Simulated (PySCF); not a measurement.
Al2(mu-F)2(H)4 (Al2F2H4), SMILES [F][AlH2].[AlH2][F] (of the two monomers; the molecule is their bridged dimer), neutral, multiplicity 1.

Coordinates come from a r2SCAN-D4/def2-SVP optimisation. The isomer is the one that the SMILES or the coordinates give; other isomers of the formula were not compared.

The numbers are results of TDA-CAM-B3LYP/def2-SVPD in PySCF 2.14.0, not measurements.

Vertical excitations. The molecule is in vacuum. State labels are in the subgroup D2h.

```tsv
state	symmetry	energy (eV)	λ (nm)	f	main pairs
S1	B1g	6.80	182	0.000	HOMO→LUMO 79 %, HOMO−1→LUMO+2 20 %
S2	Au	6.89	180	0.000	HOMO−1→LUMO 71 %, HOMO→LUMO+2 27 %
S3	B3u	7.85	158	0.099	HOMO→LUMO+1 65 %, HOMO→LUMO+3 23 %
S4	B2g	7.86	158	0.000	HOMO−1→LUMO+1 61 %, HOMO−1→LUMO+3 22 %
S5	B3u	8.49	146	0.249	HOMO→LUMO+3 36 %, HOMO−1→LUMO+4 30 %, HOMO→LUMO+1 27 %
S6	B2g	8.51	146	0.000	HOMO→LUMO+4 41 %, HOMO−1→LUMO+3 26 %, HOMO−1→LUMO+1 24 %
S7	Au	8.59	144	0.000	HOMO→LUMO+2 71 %, HOMO−1→LUMO 28 %
S8	B1g	8.68	143	0.000	HOMO−1→LUMO+2 78 %, HOMO→LUMO 20 %
S9	B3g	8.85	140	0.000	HOMO−2→LUMO 91 %
S10	B3u	9.39	132	0.613	HOMO→LUMO+5 79 %, HOMO→LUMO+3 13 %
T1	B1g	6.27	198	0	HOMO→LUMO 71 %, HOMO−1→LUMO+2 25 %
T2	Au	6.33	196	0	HOMO−1→LUMO 65 %, HOMO→LUMO+2 30 %
T3	B3u	7.13	174	0	HOMO→LUMO+1 43 %, HOMO→LUMO+3 22 %, HOMO−1→LUMO+6 18 %, HOMO−1→LUMO+4 7 %
T4	B2g	7.18	173	0	HOMO−1→LUMO+1 37 %, HOMO→LUMO+6 22 %, HOMO−1→LUMO+3 21 %, HOMO→LUMO+4 9 %
```
Triplets are in the Tamm–Dancoff approximation.
